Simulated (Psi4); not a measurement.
H₃S (SMILES [SH3+]), charge +1, singlet, geometry from GFN2-xTB.

Input for Psi4:
```
memory 2 GB

molecule mol {
1 1
S     0.105582   -0.001908    0.046136
H    -0.318222    0.997054   -0.765660
H    -0.350826   -0.980451   -0.772822
H    -1.020267    0.013923    0.800299
}

set {
  basis def2-sv(p)
  reference rhf
  freeze_core true
}

energy('mp2')
print_variables()
```

Task: What MP2 correlation energy does MP2/def2-SV(P) (Psi4) give?

Result: -0.1257 Eh

Task: Estimate the total energy that MP2/def2-SV(P) returns for this input.

Result: -10856.0510 eV

Task: Give the number of basis functions at the level MP2/def2-SV(P).

Result: 24

Task: What nuclear repulsion energy does MP2/def2-SV(P) give?

Result: 19.5458 Eh
